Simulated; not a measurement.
Q: Neutral dubnium, 105 electrons, occupied as [Rn] 5f14 6d3 7s2. All-electron calculation, Dirac Kohn-Sham, PBEsol, spin-unpolarised, spherical densities, point nucleus; open shells are shared between the two j in proportion to 2j + 1; speed of light set to 411.108 atomic units (3 times the physical value, a model run). Program: a radial shooting solver on a logarithmic mesh with Libxc functionals. Some entries of the table are withheld. Estimate them.

orbital  occ.  eigenvalue (eV)  r(max) (bohr)  <r^2> (bohr^2)
1s1/2       2        -134455.1       0.009245       0.0002661
2s1/2       2        -24167.23            (1)        0.004022
2p1/2       2        -23480.40        0.03856        0.002921
2p3/2       4        -22929.54        0.03954        0.003047
3s1/2       2        -6359.253         0.1356         0.02395
3p1/2       2        -6015.749         0.1265         0.02167
3p3/2       4        -5887.332         0.1284         0.02227
3d3/2       4        -5256.085        0.09929             (2)
3d5/2       6        -5220.750        0.09986             (3)
4s1/2       2        -1718.893         0.2915          0.1033
4p1/2       2        -1553.211         0.2871             (4)
4p3/2       4        -1517.854         0.2906             (5)
4d3/2       4        -1212.039         0.2766          0.1005
4d5/2       6        -1202.987         0.2777          0.1013
4f5/2       6        -776.2281         0.2296         0.08850
4f7/2       8        -773.3483         0.2301         0.08885
5s1/2       2        -389.2575         0.5795          0.4074
5p1/2       2        -319.4947         0.5908          0.4338
5p3/2       4        -310.0723         0.5977          0.4446
5d3/2       4        -187.1606         0.6245          0.5198
5d5/2       6        -185.0766         0.6269          0.5243
6s1/2       2         -54.7362          1.221           2.011
5f5/2       6         -35.7221         0.6993          0.8556
5f7/2       8         -35.3019         0.7008          0.8608
6p1/2       2         -34.4100          1.322           2.509
6p3/2       4         -32.9444          1.342           2.594
6d3/2     1.2          -5.2044          1.751           6.336
6d5/2     1.8          -5.0583          1.763           6.460
7s1/2       2          -4.3574          3.276           16.80
7p1/2       0          -1.5049          4.176           30.74
7p3/2       0          -1.4217          4.255           32.05

A: 
(1) 2s1/2 r(max) (bohr): 0.05033
(2) 3d3/2 <r^2> (bohr^2): 0.01662
(3) 3d5/2 <r^2> (bohr^2): 0.01679
(4) 4p1/2 <r^2> (bohr^2): 0.1022
(5) 4p3/2 <r^2> (bohr^2): 0.1046

Run time: the calculation behind this took 0.22 s (wall time) on one thread (processor not recorded).
